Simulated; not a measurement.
Valence configurations of the thorium ion Th+ (all share [Rn]). Calculated with a radial shooting solver on a logarithmic mesh with Libxc functionals: Dirac Kohn-Sham, PBEsol, spin-unpolarised, spherical densities, finite nucleus; open shells fill j = l - 1/2 first; Fermi nuclear charge, rms radius 5.7848 fm. Energies are relative to 6d1 7s2; eigenvalues in eV.

valence,E (eV),e(5f5/2),e(6d3/2),e(7p1/2),e(7s1/2)
5f1 7s2,-0.509,-8.434,-,-,-9.558
5f0.5 6d1 7s1.5,-0.208,-9.113,-8.865,-,-9.487
6d1 7s2,0.000,-,-9.851,-,-10.079
5f0.5 6d1.5 7s1,0.134,-8.418,-8.404,-,-9.148
5f1 6d1 7s1,0.340,-7.109,-7.933,-,-8.892
6d2 7s1,0.370,-,-8.888,-,-9.395
5f0.5 6d2 7s0.5,0.535,-7.744,-7.949,-,-8.806
5f2 7s1,1.872,-4.942,-,-,-8.405
5f1 7s1 7p1,2.720,-9.304,-,-6.815,-10.058
7s2 7p1,3.532,-,-,-7.595,-11.225

NIST lists [Rn] 6d1 7s2 as the ground configuration; this level of theory puts 5f1 7s2 lower, by 0.509 eV. The energies are those of spherical spin-averaged densities, not of single terms.

Run times: 10 timed runs behind this needed 0.16 to 0.18 s of wall time each (median 0.17 s), on one thread (processor not recorded).
